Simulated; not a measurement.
Results of a calculation; reference values are marked as such.
Ts I, 117 electrons, occupied as [Rn] 5f14 6d10 7s2 7p5 (a chosen configuration; the ground configuration is not known).

Level of theory: Dirac Kohn-Sham, PBEsol, spin-unpolarised, spherical densities, finite nucleus; open shells fill j = l - 1/2 first; Fermi nuclear charge, rms radius 6.13 fm (estimated from 0.836 A^(1/3) + 0.57 fm) (a radial shooting solver on a logarithmic mesh with Libxc functionals).

Energy parts (Ry):
| part | energy |
|---|---|
| total | -107029.1842 |
| kinetic | 161520.1373 |
| electron-nucleus | -304469.3046 |
| Hartree | 37437.6824 |
| exchange-correlation | -1517.6994 |

Orbitals (lengths in bohr, moments of r in powers of bohr; <r^-3> diverges for s and p1/2):
| orbital | occ. | eigenvalue (Ry) | <r^-3> |
|---|---|---|---|
| 1s1/2 | 2 | -15885.51 | - |
| 2s1/2 | 2 | -3302.008 | - |
| 2p1/2 | 2 | -3235.525 | - |
| 2p3/2 | 4 | -2205.175 | 88060 |
| 3s1/2 | 2 | -894.6885 | - |
| 3p1/2 | 2 | -858.4967 | - |
| 3p3/2 | 4 | -607.4022 | 24480 |
| 3d3/2 | 4 | -547.0850 | 4450 |
| 3d5/2 | 6 | -506.8330 | 2836 |
| 4s1/2 | 2 | -261.9535 | - |
| 4p1/2 | 2 | -243.3709 | - |
| 4p3/2 | 4 | -170.7498 | 7331 |
| 4d3/2 | 4 | -141.1017 | 1316 |
| 4d5/2 | 6 | -130.0038 | 805.0 |
| 4f5/2 | 6 | -91.23306 | 222.2 |
| 4f7/2 | 8 | -87.91997 | 199.2 |
| 5s1/2 | 2 | -71.57993 | - |
| 5p1/2 | 2 | -62.93801 | - |
| 5p3/2 | 4 | -41.42617 | 2168 |
| 5d3/2 | 4 | -28.65273 | 357.3 |
| 5d5/2 | 6 | -25.71684 | 213.9 |
| 6s1/2 | 2 | -14.88006 | - |
| 6p1/2 | 2 | -11.52592 | - |
| 5f5/2 | 6 | -10.42190 | 46.54 |
| 5f7/2 | 8 | -9.74931 | 41.06 |
| 6p3/2 | 4 | -6.49609 | 478.6 |
| 6d3/2 | 4 | -2.46396 | 57.77 |
| 6d5/2 | 6 | -2.00492 | 32.72 |
| 7s1/2 | 2 | -1.72931 | - |
| 7p1/2 | 2 | -0.89504 | - |
| 7p3/2 | 3 | -0.33683 | 42.49 |

The highest occupied level is 7p3/2 at -4.583 eV. Summed over all electrons, <r^2> = 97.41 bohr^2, which gives a Langevin (diamagnetic) susceptibility term of -77.1 x 10^-6 cm^3/mol. The density falls to 0.001 e/bohr^3 at r = 4.87 bohr. The electron density at the nucleus is 5.542e+07 e/bohr^3.

Timing: the run behind this took 0.23 s on one thread (processor not recorded).
